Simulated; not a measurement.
Reactions of `C[SiH](F)S[SiH3]`.

Gas-phase electronic energies from the program, PBE0-D4/def2-TZVP geometries. CBS: MP2 limit from def2 TZ/QZ plus the TZ coupled-cluster correction, frozen cores. This one scheme is used for every species. Functionals use def2-TZVPP. B3LYP here is the variant with VWN-RPA as its local correlation; programs differ in this. Each species was taken in one conformer, which may not be the lowest.

```
                                                             reaction  CCSD(T)/CBS(def2) (kJ/mol)
                     `C[SiH](F)S[SiH3]` + H₂ → `C[SiH2]S[SiH3]` + H–F                         122
   `C[SiH](F)S[SiH3]` + `Oc1ccccc1` → `COc1ccccc1` + `F[SiH2]S[SiH3]`                           ?
`C[SiH](F)S[SiH3]` + `O[SiH2]CCl` → `[SiH3]O[SiH2]CCl` + `C[SiH](F)S`                         -43
      `C[SiH](F)S[SiH3]` + `N[SiH3]` → `C[SiH](F)N[SiH3]` + `[SiH3]S`                          -9
             `C[SiH](F)S[SiH3]` + `C#CO` → `C#COC` + `F[SiH2]S[SiH3]`                          94
```

Problem. Fill in the missing values. (An estimate is asked.)

Solution. The calculation gave: `C[SiH](F)S[SiH3]` + `Oc1ccccc1` → `COc1ccccc1` + `F[SiH2]S[SiH3]`: +97.7 kJ/mol.

Largest T1 diagnostic: 0.013, for `C#CO`.

Wall times of runs on species here: PBE0-D4/def2-TZVP vibrational analysis (13 runs), 0.15 s to 8.5 min each. They ran on 2 to 4 threads of various AMD EPYC and Arm Neoverse processors (where recorded), plus one NVIDIA H100 GPU for 2 of the runs. Some shared hosts and GPUs; development build.
